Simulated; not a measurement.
Molecule: TaO2H2, net charge 0, quartet state. 
Structure (B3LYP-D3(BJ)/def2-TZVP minimum search):
SMILES: [OH][Ta][OH]
```xyz
5

Ta     0.0000     0.0000     0.0000
O      0.0000     0.0000    -1.9019
H      0.0000     0.0000    -2.8555
O      0.0000     0.0000     1.9019
H      0.0000     0.0000     2.8555
```
Charge 0, spin multiplicity 4.

Property: vertical electron affinity (to the triplet state of charge -1; a negative value means that the extra electron is unbound and the number depends on the basis; each state is the SCF solution reached for its spin; the UHF <S^2> is 2.23 for the triplet (pure: 2.00)), in eV. Frozen core in correlated methods unless marked; unrestricted references for open shells; no spin-orbit coupling. Frozen are the shells of the preceding noble gas and the d and f shells that filled before the atom's block. Past Kr the def2 sets carry scalar-relativistic core potentials. Anions need diffuse functions: plain sets have none, and the def2-D sets add few, on some elements no p functions. 

| level | program | vertical electron affinity (eV) |
|---|---|---|
| SVWN5/def2-TZVPD | unnamed code | 0.81 |
| PBE/def2-TZVPD | unnamed code | 0.48 |
| r2SCAN/def2-TZVPD | unnamed code | ___ |
| B3LYP/def2-TZVPD | unnamed code | 0.63 |
| BHLYP/def2-TZVPD | unnamed code | 0.37 |
| CAM-B3LYP/def2-TZVPD | unnamed code | 0.55 |
| wB97M-V/def2-TZVPD | unnamed code | 0.59 |
| wB97X/def2-TZVPD | unnamed code | ___ |
| CCSD(T)/def2-SVPD | unnamed code | ___ |

Task: Some entries are withheld; supply them.

Result: 
- r2SCAN/def2-TZVPD, vertical electron affinity (eV): 0.20
- wB97X/def2-TZVPD, vertical electron affinity (eV): 1.01
- CCSD(T)/def2-SVPD, vertical electron affinity (eV): 0.38
